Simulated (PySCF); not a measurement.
C3H10Si, triplet, at the geometry of the source list (a higher spin typed on purpose: for a closed-shell molecule this is an excited state); HF/6-31G (PySCF).

This input is right and runs as meant.

Input for PySCF:
```python
from pyscf import gto, scf

mol = gto.Mole()
mol.atom = '''
    Si    0.06090000    0.22490000    0.46560000
    C    -0.93200000    1.38420000   -0.67160000
    C     1.76960000   -0.11080000   -0.30300000
    C    -0.87690000   -1.41820000    0.67490000
    H     0.23360000    0.86220000    1.78490000
    H    -1.08030000    0.94810000   -1.65580000
    H    -1.91320000    1.59710000   -0.25810000
    H    -0.42270000    2.33340000   -0.80880000
    H     2.36230000   -0.76890000    0.32530000
    H     1.68360000   -0.58130000   -1.27870000
    H     2.33130000    0.80940000   -0.43310000
    H    -1.02380000   -1.91880000   -0.27830000
    H    -1.85700000   -1.25970000    1.11460000
    H    -0.33550000   -2.10170000    1.32220000
'''
mol.basis = '6-31g'
mol.spin = 2
mol.verbose = 4
mol.build()

mf = scf.UHF(mol)
mf.kernel()
mf.analyze()
```

It converges to -407.94011 Eh.

Edit:
```diff
 mol.spin = 2
+mol.max_memory = 4
 mol.build()
```

Problem. What does the program do after this edit?

Solution. max_memory was typed in GB, but PySCF reads MB. The program accepts it and gives the same energy as the correct input, -407.94011 Eh, so here the slip does no harm.

Edit:
```diff
-    H     2.36230000   -0.76890000    0.32530000
+Hh     2.36230000   -0.76890000    0.32530000
```

Problem. What does the program do after this edit?

Solution. The element symbol of atom 9 was typed as Hh. The program stops before any SCF cycle: `RuntimeError: Unsupported atom symbol HH`.

Edit:
```diff
 mol.basis = '6-31g'
-mol.spin = 2
+mol.spin = 3
 mol.build()
```

Problem. What happens when this is run?

Solution. spin was given the multiplicity 2S+1, but PySCF reads 2S. The program stops before any SCF cycle: `RuntimeError: Electron number 42 and spin 3 are not consistent`.

Edit:
```diff
+H     2.36230000   -0.76890000    0.32530000
```

Problem. What does the program do after this edit?

Solution. The line of atom 9 was pasted twice. The program stops before any SCF cycle: `RuntimeError: Electron number 43 and spin 2 are not consistent`.
